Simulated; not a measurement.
Question: The mean radii <r> (bohr) of the occupied orbitals of an atom or ion are listed with their occupations. Method: non-relativistic Kohn-Sham, TPSS, spin-polarised, spherical densities, point nucleus; meta-GGA in the generalised Kohn-Sham scheme; computed with a radial shooting solver on a logarithmic mesh with Libxc functionals.

orbital  occ.      <r>
1s up       1  0.01493
1s down     1  0.01492
2s up       1  0.06045
2s down     1  0.06050
2p up       1  0.05068

Name the element and its charge. Open shells, if any, are filled with parallel spins first.

Answer: Z = 101, mendelevium, charge +96: Md96+ in [He] 2s2 2p1. The 1s radius gives Z: for a bare nucleus <r> = 1.5/Z, 0.01485 bohr for Z = 101, and screening makes it slightly larger (0.01493 here). The occupations add up to 5, and the charge is Z minus that.

The calculation behind this needed 0.05 s (wall time) on one thread (processor not recorded).
